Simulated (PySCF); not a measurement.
Structure problem from calculated spectra and properties.

Formula: C5H4ClN.

- 1H NMR: chemical shifts (computed TMS as zero) by class: 8.72 (1 H), 8.61 (1 H), 7.64 (1 H), 7.19 (1 H) ppm [GIAO PBE0/pcSseg-1]
- NMR, other nuclei: isotropic shieldings of nuclei other than C and H, by class: -102 (1 N), 733 (1 Cl) ppm [GIAO PBE0/pcSseg-1]
- Polarisability: 76.4 au [CAM-B3LYP/def2-SVPD]
- Triplet: lowest triplet excitation (Tamm–Dancoff): 4.08 eV [TDA CAM-B3LYP/def2-SVPD]
- Dipole: 2.10 D [CAM-B3LYP/def2-SVPD]
- Rotational structure: rotational constants A, B, C: 5.871, 1.604, 1.260 GHz [PBE0-D3(BJ)/def2-SVP]
- UV, strongest line: among the 10 lowest singlet transitions: S7 at 7.20 eV (172 nm, f = 0.430) [TDDFT CAM-B3LYP/def2-SVPD]
- Valence photoelectron: vertical ionisation energy: 9.57 eV [ΔSCF CAM-B3LYP/def2-SVPD]
- 13C NMR: chemical shifts (computed TMS as zero) by class: 155.6 (1 C), 152.9 (1 C), 142.8 (1 C), 141.3 (1 C), 128.9 (1 C) ppm [GIAO PBE0/pcSseg-1]

Gas-phase values; electronic properties from PySCF, density fitting. Levels stand in brackets. Isolated species at its PBE0-D3(BJ)/def2-SVP geometry, gas phase. NMR classes are plain means over equivalent atoms (diastereotopic ones count apart unless rotation or inversion swaps them), as if these changed places fast.

Question: Give a SMILES that accounts for the data.

Answer: Numbering: `[Cl:1][c:2]1[cH:3][cH:4][cH:5][n:6][cH:7]1`. Its formula, C5H4ClN, gives 4 degrees of unsaturation: 1 ring and 3 π bonds in the structure found (Kekulé form). 5 carbons fall into 5 classes; from least to most shielded: aromatic CH next to a ring nitrogen [C7] (155.6 ppm), aromatic CH next to a ring nitrogen [C5] (152.9 ppm), aromatic C–Cl carbon [C2] (142.8 ppm), aromatic CH carbon [C3] (141.3 ppm), aromatic CH carbon [C4] (128.9 ppm). Hydrogen classes from least to most shielded: 1 H on an aromatic CH next to a ring nitrogen, C7 (8.72 ppm), 1 H on an aromatic CH next to a ring nitrogen, C5 (8.61 ppm), 1 H on an aromatic CH carbon, C3 (7.64 ppm), 1 H on an aromatic CH carbon, C4 (7.19 ppm). The other shieldings belong to: -102 ppm, pyridine-type nitrogen [N6]; 733 ppm, aryl chlorine [Cl1]. The first electron is taken from the HOMO, whose largest Löwdin shares are 0.24 on the aryl chlorine, 0.20 on the aromatic C–Cl carbon, 0.17 on an aromatic CH next to a ring nitrogen and 0.14 on an aromatic CH next to a ring nitrogen. The optimised geometry has point group Cs and is an asymmetric top. Structure: 3-chloropyridine (`ClC1=CC=CN=C1`). The assignments are read from this structure; whether some other isomer fits the data as well wasn't checked.

Wall time of the runs with 11 atoms in the input: PBE0/pcSseg-1 NMR shielding, 12 s; PBE0-D3(BJ)/def2-SVP geometry optimisation, 26 s; TDDFT CAM-B3LYP/def2-SVPD, 2.1 min. They ran on one thread (processor not recorded). This isn't a like-for-like benchmark.
